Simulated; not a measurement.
Consider the substitution at a C–O bond: `C#C[O][GeH2][SiH3]` + H–F → `C#CF` + `[OH][GeH2][SiH3]`.

Program: an electronic-structure code. Geometries: PBE0-D4/def2-TZVP. ΔE: electronic, gas phase. CCSD(T)/CBS is the MP2 limit (def2-TZVPP, def2-QZVPP) plus CCSD(T) − MP2 in def2-TZVPP, frozen cores. This one scheme is used for every species. DFT in def2-TZVPP. For Ge outer-core shells are correlated without core-valence functions, which leaves a few kJ/mol of doubt a bond. Scalar relativity is left out up to krypton. One conformer a species, not always the lowest.

```csv
level,ΔE (kJ/mol)
LC-ωPBE,58.9
MP2/def2-TZVPP,76.1
```

Task: What does CCSD(T)/CBS give? (An estimate is asked.)

Result: the program gave: +70.7 kJ/mol. The listed levels differ from it by -11.8, 5.4 kJ/mol.

Largest T1 diagnostic among the species: 0.013.

The D4 term adds +10.9 kJ/mol with B3LYP and +6.2 kJ/mol with PBE0; it sums over pairs of atoms, weighted by their polarisabilities, and B3LYP, whose exchange is more repulsive, gets the larger term. From BLYP to BHLYP (50 % exact exchange), in def2-TZVPP and without D4, ΔE moves by +7.8 kJ/mol.

B3LYP here is the variant with VWN-RPA as its local correlation; programs differ in this.

CCSD(T)/CBS has its own doubt, a few kJ/mol and more with outer-core shells, so smaller differences from it don't rank the levels.

Wall times of runs on species here (2 to 11 atoms): PBE0-D4/def2-TZVPP single point (4 runs), 0.15 to 6.5 s each; PBE0-D4/def2-TZVP vibrational analysis (4 runs), 1.2 s to 4 min each. They ran on 2 to 4 threads of AMD EPYC 7R13 or Arm Neoverse V1 (where recorded). Some hosts were shared, so the times are rough. The program was a development build.
